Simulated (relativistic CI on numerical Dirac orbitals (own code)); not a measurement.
Calculated levels, Bh⁴⁰⁺

Calculated at this level of theory: Dirac-Coulomb-Breit CI, KLI orbitals optimised for each configuration, a model potential for QED, unscaled Slater integrals (own radial code, finite nucleus).

Configurations in the expansion (outside the closed core [Kr] 4d10): 4f¹⁴5s²5p⁵, 4f¹⁴5s5p⁶, 4f¹⁴5s²5p⁴5d, 4f¹⁴5s²5p⁴5f, 4f¹⁴5s5p⁵5d, 4f¹⁴5s²5p⁴5g, 4f¹⁴5s5p⁵5f, 4f¹⁴5s²5p³5d5f, 4f¹³5s²5p⁶, 4f¹⁴5s5p⁵5g, 4f¹⁴5s²5p⁴6s, 4f¹⁴5p⁶5d, 4f¹⁴5s5p⁴5d², 4f¹⁴5s²5p⁴6p, 4f¹⁴5p⁶5f, 4f¹⁴5s²5p³5f6s, 4f¹⁴5p⁶6s, 4f¹⁴5s5p⁴5d6s, 4f¹⁴5s²5p⁴6d, 4f¹⁴5s5p⁵6s, 4f¹³5s²5p⁵5d, 4f¹⁴5s²5p³5f5g, 4f¹⁴5p⁶5g, 4f¹⁴5s5p⁴5d5g, 4f¹⁴5p⁵5d², 4f¹⁴5p⁴5d³, 4f¹⁴5p⁴5d²5f, 4f¹⁴5p⁴5d²5g, 4f¹⁴5s²5p³5d6s, 4f¹⁴5s²5p²5d²6s, 4f¹⁴5s²5p²5d5f6s, 4f¹⁴5s5p³5d²6s, 4f¹⁴5s²5p²5d5g6s, 4f¹⁴5s5p³5d5f6s, 4f¹⁴5s²5p³6s², 4f¹⁴5s²5p²5d6s², 4f¹⁴5s²5p²5f6s², 4f¹⁴5s5p³5d6s², 4f¹⁴5s²5p²5g6s², 4f¹⁴5s5p³5f6s². Double excitations out of closed p, d and f shells are left out; levels of such configurations are missing from the list, as are those of other unlisted configurations, and high levels can miss mixing partners. These lack a partner that the ground configuration has and come out too high: 4f¹³5s²5p⁶, 4f¹⁴5s²5p⁴6s, 4f¹⁴5s²5p⁴6p, 4f¹⁴5s²5p⁴6d, 4f¹³5s²5p⁵5d.

The lowest level is 4f¹⁴5s²5p⁵ ²P°3/2, with 100 % of that term; Hund's rules for 4f¹⁴5s²5p⁵ give ²P° with J = 3/2, in agreement.

```tsv
No.	Configuration	Term	J	E (Ry)	%	Next component (%)	Lifetime (s)
1	4f¹⁴5s²5p⁵	²P°	3/2	0.0000	100		
2	4f¹⁴5s²5p⁴5d	⁴D	3/2	10.6834	34	33 ²D	1.52e-10
3	4f¹⁴5s²5p⁴5d	⁴D	5/2	10.8772	37	24 ²F	9.06e-11
4	4f¹⁴5s²5p⁴5d	⁴P	1/2	10.8973	50	28 ²P	1.42e-11
5	4f¹⁴5s²5p⁴5d	²F	7/2	10.9889	36	29 ⁴F	7.03e-03
6	4f¹⁴5s²5p⁴5d	²D	3/2	11.5444	66	18 ⁴F	1.65e-10
7	4f¹⁴5s²5p⁴5d	²F	7/2	13.1153	49	41 ⁴D	5.36e-06
8	4f¹⁴5s²5p⁴5d	⁴F	9/2	13.1845	68	32 ²G	6.42e-06
9	4f¹⁴5s²5p⁴5d	²P	1/2	13.4391	58	23 ²S	3.36e-12
10	4f¹⁴5s²5p⁴5d	²D	5/2	13.9793	54	22 ⁴P	1.45e-10
11	4f¹⁴5s²5p⁵	²P°	1/2	14.0114	100		1.11e-08
12	4f¹⁴5s²5p⁴5d	²P	3/2	14.3638	42	33 ²D	8.55e-13
13	4f¹⁴5s²5p⁴5d	²D	5/2	14.6208	60	16 ⁴D	6.06e-13
14	4f¹⁴5s5p⁶	²S	1/2	21.6973	90	4 4f¹⁴5s²5p⁴5d ⁴P	4.09e-13
15	4f¹⁴5s²5p⁴5d	⁴D	1/2	24.3997	81	15 ²P	1.81e-11
16	4f¹⁴5s²5p⁴5d	⁴F	3/2	24.6991	33	32 ⁴D	7.20e-11
17	4f¹⁴5s²5p⁴5d	⁴F	5/2	24.9065	49	37 ²F	8.03e-12
18	4f¹⁴5s²5p⁴5d	²G	7/2	24.9813	59	25 ²F	2.03e-08
19	4f¹⁴5s²5p⁴5d	²D	5/2	25.8937	46	28 ²F	1.71e-13
20	4f¹⁴5s²5p⁴5d	²S	1/2	25.9179	34	30 ²P	1.25e-13
21	4f¹⁴5s²5p⁴5d	²P	3/2	25.9312	41	27 ²D	1.77e-13
22	4f¹⁴5s²5p⁴5d	⁴D	7/2	26.9606	45	38 ⁴F	1.38e-08
23	4f¹⁴5s²5p⁴5d	²P	3/2	27.1782	50	20 ⁴P	4.84e-11
24	4f¹⁴5s²5p⁴5d	²F	5/2	27.2926	46	19 ⁴P	7.91e-09
25	4f¹⁴5s²5p⁴5d	²G	9/2	27.3195	67	32 ⁴F	2.04e-08
26	4f¹⁴5s²5p⁴5f	²F°	5/2	27.4146	41	39 ⁴F°	9.76e-13
27	4f¹⁴5s²5p⁴5d	²D	5/2	27.4710	52	30 ⁴P	1.20e-10
28	4f¹⁴5s²5p⁴5f	²D°	3/2	27.5162	40	34 ⁴D°	9.63e-13
29	4f¹⁴5s²5p⁴5f	⁴F°	7/2	27.6167	42	21 ²G°	8.69e-13
30	4f¹⁴5s²5p⁴5d	²F	7/2	27.7006	74	14 ⁴F	1.88e-08
31	4f¹⁴5s²5p⁴5f	⁴D°	1/2	27.7069	66	32 ²P°	9.44e-13
32	4f¹⁴5s²5p⁴5f	²G°	9/2	27.7832	34	31 ⁴G°	7.10e-13
33	4f¹⁴5s²5p⁴5f	²G°	9/2	28.1937	52	38 ⁴F°	9.96e-13
34	4f¹⁴5s²5p⁴5f	²F°	5/2	28.2461	56	20 ⁴D°	8.44e-13
35	4f¹⁴5s²5p⁴5f	⁴G°	11/2	28.2812	67	33 ²H°	9.02e-13
36	4f¹⁴5s²5p⁴5f	²D°	3/2	28.5066	45	31 ²P°	1.15e-12
37	4f¹⁴5s²5p⁴5d	²D	3/2	28.7397	65	15 ²P	5.15e-13
38	4f¹⁴5s²5p⁴5f	²F°	7/2	28.7974	57	23 ²G°	1.05e-12
39	4f¹⁴5s²5p⁴5f	²D°	5/2	28.9246	45	35 ²F°	1.02e-12
40	4f¹⁴5s²5p⁴5d	²P	1/2	29.0120	66	30 ²S	3.90e-13
41	4f¹⁴5s²5p⁴5f	²F°	7/2	29.0303	64	15 ⁴D°	9.94e-13
42	4f¹⁴5s5p⁵5d	⁴P°	1/2	32.3580	90	8 ⁴D°	5.13e-13
43	4f¹⁴5s5p⁵5d	⁴P°	3/2	32.7001	56	34 ⁴D°	4.72e-13
44	4f¹⁴5s5p⁵5d	⁴D°	5/2	32.9590	43	25 ⁴F°	3.99e-13
45	4f¹⁴5s5p⁵5d	⁴F°	7/2	32.9999	47	42 ²F°	4.25e-13
```

Energies count from the lowest computed level; ° marks odd parity; lifetimes are radiative, by E1, M1, E2, M2, E3 decay to levels of this space only.

The mean weight of the leading LS term, summed over parents, in these 45 levels is 55 %, and that of the leading jj configuration (from the same eigenvectors) 96 %, so jj coupling describes them better and the LS labels are nominal.

At this charge energies of transitions that change n are usually good to better than 1 %, and those within a shell (Δn = 0) to a few per cent.

LS names give the leading component of a level, which can be under half, so a name can repeat, a term be missing and a line seem to break the LS rules.

Time and hardware: the run behind this took 6.8 s on one thread of AMD EPYC 9R45 (Zen 5). The host was shared with other jobs, which can slow a run.
